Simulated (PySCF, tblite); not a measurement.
Isomers of C5H12SSi. All values are computed: GFN2-xTB (tblite) harmonic vibrations without scaling, gas phase. Errors from tens to a few hundred cm⁻¹ against measured bands are possible. Modes of hydrogen on silicon can be 10 to 20 % off. One conformer each.

Electronic energies: PBE0/pcSseg-1 single points on the GFN2-xTB geometries (PySCF, gas phase).

```csv
SMILES,"electronic energy, lowest = 0 (kcal/mol)"
CS/C=C(/C)C[SiH3],50.5
C=CSCCC[SiH3],56.1
[SiH3]C1CCSCC1,34.4
C[C@@H]1CS[Si@@H](C)C1,0.0
C[SiH2]CC1CSC1,42.0
CC[Si]1(SC)CC1,34.8
C/C=C/C[SiH2]SC,30.8
```

Q: How do GFN2-xTB zero-point energies change the relative energies?

A: 
| SMILES | ZPE (kcal/mol) | of it from modes above 1550 cm⁻¹ | electronic (kcal/mol) | with ZPE, lowest = 0 (kcal/mol) | lowest mode (cm⁻¹) | rings |
| --- | --- | --- | --- | --- | --- | --- |
| C[C@@H]1CS[Si@@H](C)C1 | 99.0 | 50.5 | 0.0 | 0.0 | 61 | 1 |
| C/C=C/C[SiH2]SC | 95.1 | 52.1 | 30.8 | 27.0 | 33 | 0 |
| [SiH3]C1CCSCC1 | 96.6 | 47.9 | 34.4 | 32.0 | 100 | 1 |
| CC[Si]1(SC)CC1 | 98.9 | 52.1 | 34.8 | 34.7 | 21 | 1 |
| C[SiH2]CC1CSC1 | 96.3 | 49.3 | 42.0 | 39.4 | 37 | 1 |
| CS/C=C(/C)C[SiH3] | 93.1 | 51.0 | 50.5 | 44.6 | 32 | 0 |
| C=CSCCC[SiH3] | 93.7 | 50.9 | 56.1 | 50.9 | 37 | 0 |

The zero-point energies span 5.9 kcal/mol, from `CS/C=C(/C)C[SiH3]` to `C[C@@H]1CS[Si@@H](C)C1`. The order is unchanged.

Q: And how do the electronic energies of GFN2-xTB itself compare?

A: `C[C@@H]1CS[Si@@H](C)C1` 0.0; `C/C=C/C[SiH2]SC` 22.1; `[SiH3]C1CCSCC1` 12.8; `CC[Si]1(SC)CC1` 49.6; `C[SiH2]CC1CSC1` 31.1; `CS/C=C(/C)C[SiH3]` 34.2; `C=CSCCC[SiH3]` 43.0 kcal/mol, lowest = 0. Against the energies above, taken from the same isomer `C[C@@H]1CS[Si@@H](C)C1`, the largest difference is 21.6 kcal/mol.

Q: What do entropy and thermal enthalpy add at 298.15 K and 1 bar (rigid rotor, harmonic oscillator, one conformer each)?

A: 
```tsv
SMILES	point group	symmetry number	S (cal/(mol K))	H − H(0) (kcal/mol)	ZPE + H − H(0) − TS (kcal/mol)
C[C@@H]1CS[Si@@H](C)C1	C1	1	95.0	6.59	77.2
C/C=C/C[SiH2]SC	C1	1	107.2	7.69	70.9
[SiH3]C1CCSCC1	Cs	1	90.3	6.04	75.7
C[SiH2]CC1CSC1	C1	1	98.7	6.72	73.6
CS/C=C(/C)C[SiH3]	C1	1	104.9	7.59	69.4
C=CSCCC[SiH3]	Cs	1	103.1	7.30	70.3
```

Not tabulated: `CC[Si]1(SC)CC1` (lowest mode only 21 cm⁻¹).

Wall-clock times with 19 atoms in the input: PBE0/pcSseg-1 NMR shielding in PySCF (7 runs), 31 s to 2 min each. They ran on one thread of various AMD EPYC, Arm Neoverse and Intel Xeon processors. The times give a sense of scale. The hosts were shared with other jobs.
